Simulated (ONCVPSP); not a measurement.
## Building the ONCV potential for holmium (Ho) (PBE, scalar-relativistic).

ONCVPSP 4.0.1 was run on this input:

```
# ATOM AND REFERENCE CONFIGURATION
# atsym  z   nc   nv     iexc    psfile
  Ho 67.00    9    4        4      upf
#
#   n    l    f
    1    0    2.00
    2    0    2.00
    2    1    6.00
    3    0    2.00
    3    1    6.00
    3    2   10.00
    4    0    2.00
    4    1    6.00
    4    2   10.00
    4    3   11.00
    5    0    2.00
    5    1    6.00
    6    0    2.00
#
# PSEUDOPOTENTIAL AND OPTIMIZATION
# lmax
    3
#
#   l,   rc,      ep,       ncon, nbas, qcut
    0    2.00    0.00    4    9    6.40
    1    2.35    0.00    3    8    5.80
    2    2.00    0.02    3    7    4.80
    3    0.70    0.00    4    8   16.60
#
# LOCAL POTENTIAL
# lloc, lpopt,  rc(5),   dvloc0
    3    5    0.70    0.00
#
# VANDERBILT-KLEINMAN-BYLANDER PROJECTORs
# l, nproj, debl
    0    2    0.70
    1    2    2.00
    2    3    0.40
    3    0    1.00
#
# MODEL CORE CHARGE
# icmod, fcfact, rcfact
    1    0.45    0.00
#
# LOG DERIVATIVE ANALYSIS
# epsh1, epsh2, depsh
   -3.00    5.00    0.02
#
# OUTPUT GRID
# rlmax, drl
    6.00    0.01
#
# TEST CONFIGURATIONS
# ncnf
    4
# nvcnf
#   n    l    f
    4
    4    3   11.00
    5    0    2.00
    5    1    6.00
    6    0    1.00
#
    4
    4    3   11.00
    5    0    2.00
    5    1    6.00
    6    0    0.00
#
    4
    4    3   10.00
    5    0    2.00
    5    1    6.00
    6    0    0.00
#
    5
    4    3   10.00
    5    0    2.00
    5    1    6.00
    6    0    1.00
    5    2    1.00
#
```

Command:

```bash
oncvpsp.x < Ho.dat > Ho.out
```

Resulting log (shortened: citation, most of the input echo, consistency checks and plot data are left out):

```
ONCVPSP  (Optimized Norm-Conservinng Vanderbilt PSeudopotential)
scalar-relativistic version 4.0.1

#   n    l    f        energy (Ha)
    1    0    2.00    -2.0396229E+03
    2    0    2.00    -3.4115578E+02
    2    1    6.00    -3.0220647E+02
    3    0    2.00    -7.6195124E+01
    3    1    6.00    -6.4295070E+01
    3    2   10.00    -4.9207431E+01
    4    0    2.00    -1.5049956E+01
    4    1    6.00    -1.1134771E+01
    4    2   10.00    -5.8488219E+00
    4    3   11.00    -1.1551181E-01
    5    0    2.00    -1.8513137E+00
    5    1    6.00    -9.5059201E-01
    6    0    2.00    -1.3922608E-01

Reference configufation results
  iterations    34
  all-electron total energy (Ha)   -1.26163487D+04

Begin loop to  construct optimized pseudo wave functions
and semi-local pseudopoentials for all angular momenta

Calculating optimized projector #   1

 for l=   0

    Fraction of norm inside rc  0.939456
    Optimizing pswf for qcut=   6.41 a_B^-1,  ecut=  20.52 Ha
    Residual kinetic energy error=  1.07D-06 Ha

    Energy error per electron        Cutoff
         Ha          eV             Ha
         0.01000     0.27211       10.36
         0.00100     0.02721       13.80
         0.00010     0.00272       16.40
         0.00001     0.00027       18.69

Calculating optimized projector #   2

 for l=   0

    Fraction of norm inside rc  0.045442
    Optimizing pswf for qcut=   6.41 a_B^-1,  ecut=  20.52 Ha
    Residual kinetic energy error=  7.54D-07 Ha

    Energy error per electron        Cutoff
         Ha          eV             Ha
         0.01000     0.27211        6.59
         0.00100     0.02721       11.97
         0.00010     0.00272       15.46
         0.00001     0.00027       18.10

   Wellstate for l =  1  n =  7
     eigenvalue =   1.0494
     asymptotic potential =   1.5494
     half-point radius =  4.8069

Calculating optimized projector #   1

 for l=   1

    Fraction of norm inside rc  0.922473
    Optimizing pswf for qcut=   5.81 a_B^-1,  ecut=  16.85 Ha
    Residual kinetic energy error=  3.86D-08 Ha

    Energy error per electron        Cutoff
         Ha          eV             Ha
         0.01000     0.27211        6.20
         0.00100     0.02721        8.19
         0.00010     0.00272        9.95
         0.00001     0.00027       11.29

Calculating optimized projector #   2

 for l=   1

    Fraction of norm inside rc  0.150654
    Optimizing pswf for qcut=   5.81 a_B^-1,  ecut=  16.85 Ha
    Residual kinetic energy error=  6.16D-07 Ha

    Energy error per electron        Cutoff
         Ha          eV             Ha
         0.01000     0.27211        5.67
         0.00100     0.02721        7.50
         0.00010     0.00272        9.21
         0.00001     0.00027       13.45

WARNING wellstate: moderately localized bound state found for n= 5 l=  2
WARNING scattering state with energy  0.05000000
WARNING will be used for the first projector

   Wellstate for l =  2  n =  5
     eigenvalue =   0.0500
     asymptotic potential =   0.5500
     half-point radius =  3.6641

   Wellstate for l =  2  n =  6
     eigenvalue =   0.4500
     asymptotic potential =   0.9500
     half-point radius =  5.8926

   Wellstate for l =  2  n =  7
     eigenvalue =   0.8500
     asymptotic potential =   1.3500
     half-point radius =  6.8596

Calculating optimized projector #   1

 for l=   2

    Fraction of norm inside rc  0.430767
    Optimizing pswf for qcut=   4.80 a_B^-1,  ecut=  11.51 Ha
    Residual kinetic energy error=  7.38D-05 Ha

    Energy error per electron        Cutoff
         Ha          eV             Ha
         0.01000     0.27211        6.79
         0.00100     0.02721        9.18
         0.00010     0.00272       11.44
         0.00001     0.00027       25.22

Calculating optimized projector #   2

 for l=   2

    Fraction of norm inside rc  0.184246
    Optimizing pswf for qcut=   4.80 a_B^-1,  ecut=  11.51 Ha
    Residual kinetic energy error=  5.68D-05 Ha

    Energy error per electron        Cutoff
         Ha          eV             Ha
         0.01000     0.27211        6.44
         0.00100     0.02721        8.91
         0.00010     0.00272       11.08
         0.00001     0.00027       16.68

Calculating optimized projector #   3

 for l=   2

    Fraction of norm inside rc  0.109117
    Optimizing pswf for qcut=   4.80 a_B^-1,  ecut=  11.51 Ha
    Residual kinetic energy error=  6.24D-05 Ha

    Energy error per electron        Cutoff
         Ha          eV             Ha
         0.01000     0.27211        6.46
         0.00100     0.02721        8.97
         0.00010     0.00272       11.10
         0.00001     0.00027       15.18

Calculating optimized projector #   1

 for l=   3

    Fraction of norm inside rc  0.483692
    Optimizing pswf for qcut=  16.62 a_B^-1,  ecut= 138.16 Ha
    Residual kinetic energy error=  4.45D-02 Ha

    Energy error per electron        Cutoff
         Ha          eV             Ha
         0.01000     0.27211      325.67
         0.00100     0.02721      545.72
         0.00010     0.00272      838.40

Construct Vanderbilt / Kleinmman-Bylander projectors

B matrix Hermiticity error, ll=   0
   1   2    1.4060E-04

  Orthonormal projector coefficients  3.3046E+01  1.6930E+00

B matrix Hermiticity error, ll=   1
   1   2   -1.9188E-04

  Orthonormal projector coefficients  2.3758E+01  7.0100E-01

B matrix Hermiticity error, ll=   2
   1   2    2.6731E-05
   1   3   -4.6150E-05
   2   3    1.7098E-05

  Orthonormal projector coefficients  1.7431E+01  7.2219E+00  6.2418E-01

Model core correction analysis
  based on d2Exc/dn_idn_j

d2excae - all-electron derivatives

   -1.919432D-02   -1.211540D-02   -9.006825D-03   -7.125800D-04
   -1.210322D-02   -2.593480D-02   -2.238561D-02   -1.080900D-03
   -8.998071D-03   -2.243085D-02   -2.257428D-02   -1.110052D-03
   -7.862919D-04   -1.271071D-03   -1.525108D-03   -3.827976D-04

d2excps - pseudofunction derivatives with no core correction

   -4.006087D-02   -1.810691D-02   -1.247627D-02   -1.142401D-03
   -1.809482D-02   -2.562598D-02   -2.239753D-02   -1.093945D-03
   -1.246755D-02   -2.244297D-02   -2.216926D-02   -1.178294D-03
   -1.216439D-03   -1.284734D-03   -1.594721D-03   -3.914883D-04

rms 2nd derivative error    5.765868E-03

Polynomial model core charge

d2excps - pseudofunction derivatives with core correction

   -2.314615D-02   -1.349699D-02   -1.010838D-02   -7.856983D-04
   -1.348485D-02   -2.282553D-02   -2.065103D-02   -9.006133D-04
   -1.009962D-02   -2.069625D-02   -2.106612D-02   -1.060787D-03
   -8.594952D-04   -1.090809D-03   -1.475950D-03   -3.761236D-04

rms 2nd derivative error    1.579197E-03

Pseudoatom total energy -171.405387

Diagnostic tests using Vanderbilt-Kleinman-Bylander pseudopotentials
  1 or more projectors used as specified by nproj input data

   l    rcore       rmatch      e in        delta e   norm test  slope test

   0   2.0075895   2.0685442  -1.8513137   0.0000010   1.0001450   1.0001396
   0   2.0075895   2.0685442  -0.1392261   0.0000016   1.0000282   1.0000234

   1   2.3595022   2.4311418  -0.9505920   0.0000013   1.0001015   1.0001038
   1   2.3595022   2.4311418   1.0494080   0.0000360   1.0001354   1.0001354

   2   2.0075895   2.0685442   0.0500000  -0.0000130   1.0000968   1.0000968
   2   2.0075895   2.0685442   0.4500000  -0.0000118   1.0001297   1.0001297
   2   2.0075895   2.0685442   0.8500000  -0.0000112   1.0001646   1.0001646

   3   0.7005357   0.7218055  -0.1155118   0.0003844   1.0000841   0.9997492

 Testing for bound ghosts
   n   l    E NL Schr. Eq   E Basis Diag.   E Cutoff

       0                      -23.503622     87.00  WARNING - GHOST(-)
   1   0       -1.851313       -1.841293     87.00
   2   0       -0.139224       -0.088731     87.00

       1                      -14.661724     54.64  WARNING - GHOST(-)
   2   1       -0.950591       -0.943403     54.64

       2                       -3.615806     85.22  WARNING - GHOST(-)
   3   2       -0.038299       -0.010994     85.22

 Testing for highly-localized positive-energy ghosts
       l    <radius>/rc     E Basis Diag.   E Cutoff

       0        0.994950        6.056408     87.00  WARNING - GHOST(+)

Test configuration 0

   n   l     f        eae           eps        diff
   1   0  2.0000-2039.62290091
   2   0  2.0000 -341.15578145
   2   1  6.0000 -302.20646956
   3   0  2.0000  -76.19512378
   3   1  6.0000  -64.29507009
   3   2 10.0000  -49.20743062
   4   0  2.0000  -15.04995608
   4   1  6.0000  -11.13477119
   4   2 10.0000   -5.84882187
   4   3 11.0000   -0.11551181   -0.11512739    3.84D-04
   5   0  2.0000   -1.85131365   -1.85131260    1.05D-06
   5   1  6.0000   -0.95059201   -0.95059071    1.30D-06
   6   0  2.0000   -0.13922608   -0.13922445    1.63D-06

    Total energies and differences
      AE_ref= -1.26163487D+04  AE_tst= -1.26163487D+04  dif=  0.00D+00
      PS_ref= -1.71405387D+02  PS_tst= -1.71405387D+02  dif=  5.97D-13
      PSP excitation error= -5.97D-13

Test configuration 1

   n   l     f        eae           eps        diff
   1   0  2.0000-2039.86288166
   2   0  2.0000 -341.39475511
   2   1  6.0000 -302.44557870
   3   0  2.0000  -76.43277895
   3   1  6.0000  -64.53275153
   3   2 10.0000  -49.44523371
   4   0  2.0000  -15.28812980
   4   1  6.0000  -11.37314616
   4   2 10.0000   -6.08747897
   4   3 11.0000   -0.35465634   -0.35429249    3.64D-04
   5   0  2.0000   -2.09299742   -2.09288892    1.09D-04
   5   1  6.0000   -1.19171163   -1.19164222    6.94D-05
   6   0  1.0000   -0.32895619   -0.32894136    1.48D-05

    Total energies and differences
      AE_ref= -1.26163487D+04  AE_tst= -1.26161160D+04  dif=  2.33D-01
      PS_ref= -1.71405387D+02  PS_tst= -1.71173399D+02  dif=  2.32D-01
      PSP excitation error=  6.43D-04

Test configuration 2

   n   l     f        eae           eps        diff
   1   0  2.0000-2040.14541002
   2   0  2.0000 -341.67540190
   2   1  6.0000 -302.72642396
   3   0  2.0000  -76.71130269
   3   1  6.0000  -64.81131332
   3   2 10.0000  -49.72398569
   4   0  2.0000  -15.56744280
   4   1  6.0000  -11.65275653
   4   2 10.0000   -6.36749108
   4   3 11.0000   -0.63498034   -0.63467461    3.06D-04
   5   0  2.0000   -2.37646026   -2.37616832    2.92D-04
   5   1  6.0000   -1.47301098   -1.47280508    2.06D-04

    Total energies and differences
      AE_ref= -1.26163487D+04  AE_tst= -1.26156819D+04  dif=  6.67D-01
      PS_ref= -1.71405387D+02  PS_tst= -1.70739237D+02  dif=  6.66D-01
      PSP excitation error=  6.50D-04

Test configuration 3

psatom: WARNING lschvkbb convergence error n,l,iter=   4   3   3
ea(ii),et,emin,emax -1.151274E-01 -1.266401E-01 -1.266401E-01 -1.266401E-01
run_config: WARNING for fully non-local PS atom, stg. 1
 WARNING no output for configuration 4

Test configuration 4

psatom: WARNING lschvkbb convergence error n,l,iter=   4   3   3
ea(ii),et,emin,emax -1.151274E-01 -1.266401E-01 -1.266401E-01 -1.266401E-01
run_config: WARNING for fully non-local PS atom, stg. 1
 WARNING no output for configuration 5
```

Note: ghosts flagged at negative energy: s at -639.6 eV, p at -399.0 eV, d at -98.4 eV; GHOST(+) flagged for s at 164.8 eV. A true bound ghost makes a file unfit for plane-wave use.

The run took about 3.7 s on one core of a shared server CPU.
